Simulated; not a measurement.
Results of a calculation; reference values are marked as such.
Task: Ionisation of Th37+, [Kr] 4d10 4f7, to Th38+, [Kr] 4d10 4f6, under several functionals. Scalar-relativistic Kohn-Sham, spin-polarised, spherical densities, finite nucleus; open shells are filled with parallel spins first (spin-orbit coupling, left out, can overturn this in heavy ions); a radial shooting solver on a logarithmic mesh with Libxc functionals. Known Delta-SCF values: MS2 meta-GGA 1614.7 eV; exchange-only r2SCAN 1614.9 eV. What does LDA (Slater exchange, Perdew-Wang correlation) give, and what is its highest occupied eigenvalue?

Result: 1614.6 eV by Delta-SCF; the 4f eigenvalue is -1581.5 eV. NIST: 1600 eV (theoretical).

Run times: 14 timed runs behind this took 0.15 to 0.2 s of wall time each (median 0.19 s), on one thread (processor not recorded).
